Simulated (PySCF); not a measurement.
Atoms are numbered as in `[O:1]=[C:2]([Br:3])[c:4]1[cH:5][cH:6][c:7]([Cl:8])[o:9]1`. Hydrogens are named by the atom that carries them.

All values are calculated (PySCF 2.14.0 with density-fitted response routines): σ from GIAO-PBE0/pcSseg-1, PBE0-D3(BJ)/def2-SVP structure. Relativity neglected, no solvent, one computed conformer.

Referencing at the same level of theory: ¹³C (184.41 ppm) and ¹H (31.27 ppm) vs TMS; H2O for ¹⁷O (334.56 ppm); HBr for ⁷⁹Br (2584.45 ppm); ³⁵Cl (943.27 ppm) vs HCl.

```tsv
atoms	nucleus	count	δ (ppm)
H(C5)	¹H	1	7.48
H(C6)	¹H	1	6.55
O9	¹⁷O	1	321.8
C7	¹³C	1	153.6
C4	¹³C	1	148.0
C2	¹³C	1	168.7
Br3	⁷⁹Br	1	?
C5	¹³C	1	127.8
O1	¹⁷O	1	?
Cl8	³⁵Cl	1	228
C6	¹³C	1	?
```

**Question.** Estimate the values marked ?.

**Answer.** 
- C6: 117.0 ppm, aromatic CH
- O1: 572.6 ppm, carbonyl oxygen
- Br3: 936 ppm, bromine bonded to C

Spin–orbit coupling is missing: it shields a carbon bonded to bromine, so the measured shift of such a carbon is lower than the computed one. Carbons that carry Cl, above all several Cl atoms, come out too deshielded, partly because spin–orbit coupling is missing. Shifts are as computed. Against solution values, carbons near 30 ppm lie about +2 ppm off and those near 130 ppm about +5 ppm; carbons on Cl a further +5 ppm, Br a further +13 ppm (rms about the fit 1.9 ppm; single classes can miss by 10 ppm). Of 1328 compounds with measured shifts, 309 miss one by over three times the rms of a fit or turn the order of signals round; such compounds aren't used in these exercises. Signals without a measured value on file couldn't be tested in this way; 1H shifts scatter by 0.2 ppm about their fit, and single ones miss by 0.5 ppm. Unscaled 17O shifts of doubly bonded oxygen tend to come out too high, by tens of ppm or more. Experimental scales use liquid or dissolved standards, which lie at an offset from isolated H2O (liquid H2O: subtract about 36 ppm).

Timing: the PBE0/pcSseg-1 NMR shielding run behind this (11 atoms in its input) took 35 s of wall time on one thread of Arm Neoverse V2, with a peak memory of 0.82 GiB. The host was shared with other jobs, which can slow a run.
